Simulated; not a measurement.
Cr4+, configuration [Ne] 3s1 3p6 3d2 4p1 (not the ground configuration).

Method: non-relativistic Kohn-Sham, SCAN, spin-polarised, spherical densities, point nucleus; open shells are filled with parallel spins first; meta-GGA in the generalised Kohn-Sham scheme; computed with a radial shooting solver on a logarithmic mesh with Libxc functionals.

Energy parts (Ry):
total: -2073.80282
kinetic: 2072.30634
electron-nucleus: -4823.21407
Hartree: 769.60956
exchange-correlation: -92.50465

Orbitals (lengths in bohr, moments of r in powers of bohr):
orbital,occ.,eigenvalue (Ry),<r^4>,<r>
1s up,1,-436.1219,0.00007836,0.06421
1s down,1,-436.0659,0.00007835,0.06421
2s up,1,-54.74140,0.01858,0.2953
2s down,1,-54.58970,0.01836,0.2948
2p up,3,-47.27559,0.01429,0.2608
2p down,3,-47.13612,0.01410,0.2602
3s up,1,-10.82421,1.139,0.8649
3p up,3,-8.63257,1.420,0.8949
3p down,3,-8.17650,1.496,0.9059
3d up,2,-5.14117,2.413,0.9565
4p up,1,-2.75527,57.01,2.369

The highest occupied level is 4p up at -37.487 eV. Summed over all electrons, <r^2> = 15.74 bohr^2, which gives a Langevin (diamagnetic) susceptibility term of -12.5 x 10^-6 cm^3/mol. The density falls to 0.001 e/bohr^3 at r = 3.51 bohr. Spin moment in Bohr magnetons: 4.

Empty levels of this run are not shown, since the potential may be unsettled where no density lies.

The calculation behind this took 0.2 s (wall time) on one thread (processor not recorded).
